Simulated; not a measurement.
`NC(F)[SiH3]` + CH₃SH → `CSC(N)F` + SiH₄  (substitution at a C–Si bond)

Calculated with an electronic-structure code (gas phase, PBE0-D4/def2-TZVP geometries, no zero-point term in ΔE). CBS: MP2 limit from def2 TZ/QZ plus the TZ coupled-cluster correction, frozen cores. This one scheme is used for every species. Functionals use def2-TZVPP. One conformer a species, not always the lowest.

| level | ΔE (eV) |
| --- | --- |
| ωB97M-V | 0.07 |
| CCSD(T)/def2-TZVPP | 0.06 |

(1) What does CCSD(T)/CBS give? (An estimate is asked.)

Largest T1 diagnostic among the species: 0.012.

Answers

(1) Computed: +0.07 eV. The listed levels differ from it by 0.00, -0.01 eV.

In def2-TZVPP, CCSD(T) changes the Hartree–Fock value by −0.04 eV (the triples alone add −0.02 eV) and MP2 changes it by −0.07 eV.

CCSD(T)/CBS has its own doubt, a few kJ/mol and more with outer-core shells, so smaller differences from it don't rank the levels.

Wall-clock times of runs on species here: CCSD(T)/def2-TZVPP single point (4 runs), 1 s to 2.1 min each. They ran on 2 to 4 threads of various Arm Neoverse and Intel Xeon processors (where recorded). Some shared hosts; development build.
